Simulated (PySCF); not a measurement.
**Dipole moment and polarisability of `C=CC(=O)C(F)=C(F)F`**

Compound: C5H3F3O.
SMILES with atom numbers: `[CH2:1]=[CH:2][C:3](=[O:4])[C:5]([F:6])=[C:7]([F:8])[F:9]` (hydrogens: H10, H11 on C1; H12 on C2)

Geometry (GFN2-xTB, Å), atoms numbered from 1 in this order:
```xyz
12
C5H3F3O angstrom
C     -2.4369   -0.2622   -0.3823
C     -1.3099    0.3442   -0.0236
C     -0.0255   -0.3730   -0.0881
O      0.1005   -1.5182   -0.4586
C      1.1600    0.4217    0.3455
F      0.9580    1.6926    0.7449
C      2.4167   -0.0389    0.3665
F      3.4636    0.6668    0.7500
F      2.7782   -1.2466    0.0115
H     -3.3920    0.2320   -0.3470
H     -2.4171   -1.2849   -0.7236
H     -1.2945    1.3659    0.3227
```

Level: CAM-B3LYP/def2-SVPD (PySCF), static field, nuclei fixed, core orbitals frozen in the response. The polarisability tensor in these axes (au):

```
x   100.63   0.89   8.61
y     0.89  60.41   6.75
z     8.61   6.75  44.23
```

Question: Diagonalise the tensor; give its mean and Δα, where Δα² is half the sum of the squared differences of the eigenvalues.

Answer: Principal values 40.76, 62.51 and 102.00 au; mean 68.42 au = 10.14 Å³ = 11.28 × 10⁻⁴⁰ C²·m²/J; Δα = 53.77 au (79 % of the mean).

Question: What is the dipole moment, and where does it point?

Answer: (-1.73, 1.47, 0.26) D, 2.28 D in size, pointing from the negative to the positive side. Measured along this direction, the outermost atoms are F9 at the negative end and H10 at the positive end.

Question: What depolarisation ratio follows for Rayleigh scattering of linearly polarised light, taking the static tensor?

Answer: ρ = 3Δα²/(45ᾱ² + 4Δα²) = 8673.3/(210684 + 11564.4) = 0.039.

Question: Traceless (Buckingham) quadrupole moment about the centre of nuclear charge: eigenvalues?

Answer: -10.29, -0.21, 10.50 D·Å. The values depend on the origin, since the dipole doesn't vanish. The electronic extent ⟨r²⟩ about the same centre is 1279 bohr², a root-mean-square distance of 2.30 Å for the 68 electrons.

Question: Find the Langevin capture rate constant for NO+ (29.998 u) meeting this molecule (136.014 u), k = 2.342 × 10⁻⁹ cm³/s × √(α in Å³ / reduced mass in u).

Answer: The reduced mass is 24.58 u, so k = 1.50 × 10⁻⁹ cm³/s. The formula leaves out the permanent dipole, which adds to the capture rate.

One conformer (not necessarily the lowest) at the GFN2-xTB geometry, without solvent, vibrations or thermal averaging.

Run time: the TDDFT CAM-B3LYP/def2-SVPD run behind this (12 atoms in its input) took 3 min on one thread of Intel Xeon at 2.5 GHz, with a peak memory of 0.95 GiB. The host was shared with other jobs, which can slow a run.
